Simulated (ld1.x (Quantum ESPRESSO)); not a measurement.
Debugging a pseudopotential input (Os, ld1.x (Quantum ESPRESSO) 7.5)

Command:

```bash
ld1.x < Os.in > Os.out
```

Input:

```
&input
   title='Os', zed=76., rel=1, dft='PBE', iswitch=3,
   config='[Xe] 4f14 5d5 6s0 6p0',
   nld=3, rlderiv=2.90, eminld=-5.0, emaxld=5.0, deld=0.02
 /
 &inputp
   pseudotype=2, tm=.true., lloc=2,
   nlcc=.true., new_core_ps=.true.,
   file_pseudopw='Os.UPF', file_wfcaegen='ae.wfc', file_wfcncgen='nc.wfc', file_beta='beta', file_chi='chi'
 /
3
6S  1  1   0.00   0.00  2.20  2.20  0.0
6P  2  1   0.00   0.00  2.65  2.65  0.0
5D  3  2   5.00   0.00  2.10  2.10  0.0
 &test
   configts(1)='5d5 6s0 6p0'
 /
```

This is an input that runs to its end, with one change: angular momentum of 6S typed wrongly. The unchanged file is no sound one. Note: ghost states, extra bound levels that the all-electron valence spectrum of the same l lacks: s at -82.1 eV, p at -31.6 eV. A true bound ghost makes a file unfit for plane-wave use.

Task: How does the run end?

Result: The program refuses the input: "read_psconfig: ps-label wrong?".

```
Program LD1 v.7.5

 %%%%%%%%%%%%%%%%%%%%%%%%%%%%%%%%%%%%%%%%%%%%%%%%%%%%%%%%%%%%%%%%%%%%%%%%%%%%%%
     Error in routine read_psconfig (1):
     ps-label wrong?
 %%%%%%%%%%%%%%%%%%%%%%%%%%%%%%%%%%%%%%%%%%%%%%%%%%%%%%%%%%%%%%%%%%%%%%%%%%%%%%

     stopping ...
```
